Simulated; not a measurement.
`C[B]([GeH3])[AlH][F]` + `CCN` → `CC[NH][GeH3]` + `C[BH][AlH][F]`  (cleavage of the Ge–B bond)

Computed with an electronic-structure code on PBE0-D4/def2-TZVP structures; ΔE is electronic, products minus reactants. CCSD(T)/CBS adds triple-zeta CCSD(T) − MP2 to the extrapolated MP2 energy (def2 sets, frozen cores). DFT in def2-TZVPP. For Ge outer-core shells are correlated without core-valence functions, which leaves a few kJ/mol of doubt a bond. Scalar relativity is left out up to krypton. Each species was taken in one conformer, which may not be the lowest.

```
       level  ΔE (kJ/mol)
CAM-B3LYP-D4         -2.1
     r2SCANh          7.3
```

What does CCSD(T)/CBS give? (Best estimate.)

The calculation gave: +3.1 kJ/mol. The listed levels differ from it by -5.2, 4.2 kJ/mol.

What do rigid-rotor, harmonic-oscillator terms from PBE0-D4/def2-TZVP frequencies (298.15 K, 1 bar) make of the CCSD(T)/CBS value? (Estimate.)

The calculation gave: ΔZPE = -5.4 kJ/mol, ΔH = -3.6 kJ/mol, ΔS = -10 J/(mol·K), ΔG = -0.7 kJ/mol. Modes under 50 cm⁻¹ make the entropy rough.

Largest T1 diagnostic among the species: 0.013.

From PBE to PBE0 (25 % exact exchange), in def2-TZVPP and without D4, ΔE moves by −4.1 kJ/mol. At CCSD(T), def2-SVP lies −6.4 kJ/mol from the extrapolated value and def2-TZVPP −2.5 kJ/mol.

CCSD(T)/CBS has its own doubt, a few kJ/mol and more with outer-core shells, so smaller differences from it don't rank the levels.

Wall-clock times of runs on species here: PBE0-D4/def2-TZVP vibrational analysis (4 runs), 47 s to 4.2 min each. They ran on 2 to 4 threads of various AMD EPYC and Arm Neoverse processors (where recorded), plus one NVIDIA H100 GPU for one of the runs. Some shared hosts and GPUs; development build.
